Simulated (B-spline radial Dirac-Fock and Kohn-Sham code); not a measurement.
# The Bh atom: differential elastic cross section for electrons at 51.8 keV

The computed values come from a radial finite-basis atomic code: relativistic (Dirac) partial waves in the static field of the Dirac-Fock atom with Furness-McCarthy exchange, without polarisation or absorption potentials.

The run's input, task.json:

```json
{"items": [{
  "Z": 107,
  "q": 0,
  "cfg": [[1, 0, 2], [2, 0, 2], [2, 1, 6], [3, 0, 2], [3, 1, 6], [3, 2, 10], [4, 0, 2], [4, 1, 6], [4, 2, 10], [4, 3, 14], [5, 0, 2], [5, 1, 6], [5, 2, 10], [5, 3, 14], [6, 0, 2], [6, 1, 6], [6, 2, 5], [7, 0, 2]],
  "A": 270,
  "rrms": 5.9733,
  "do": "elastic",
  "energies": [[51800.0, 0]],
  "theta": [0, 10, 20, 30, 40, 50, 60, 70, 80, 90, 100, 110, 120, 130, 140, 150, 160, 170, 180]
}]}
```

Launch: `python xray2_run.py task.json out`

| θ (°) | dσ/dΩ (Å²/sr) | Sherman function |
| --- | --- | --- |
| 0 | 192 | 0.000 |
| 10 | 0.238 | 0.002 |
| 20 | 0.0273 | -0.008 |
| 30 | 0.00750 | -0.018 |
| 40 | 0.00278 | 0.021 |
| 50 | 0.00127 | 0.121 |
| 60 | 0.000685 | 0.223 |
| 70 | 0.000435 | 0.222 |
| 80 | 0.000318 | 0.070 |
| 90 | 0.000263 | -0.178 |
| 100 | 0.000239 | -0.415 |
| 110 | 0.000233 | -0.568 |
| 120 | 0.000236 | -0.620 |
| 130 | 0.000245 | -0.590 |
| 140 | 0.000255 | -0.508 |
| 150 | 0.000266 | -0.395 |
| 160 | 0.000274 | -0.268 |
| 170 | 0.000280 | -0.135 |
| 180 | 0.000281 | 0.000 |

The total elastic cross section is 0.452 Å², the first transport cross section 0.00634 Å² and the second, weighted with (3/2) sin²θ, 0.0119 Å². The mean deflection is ⟨1 − cos θ⟩ = 0.0140, and 0.34 % of the collisions scatter beyond 90°.

On this grid of angles the cross section has a minimum near 110°.
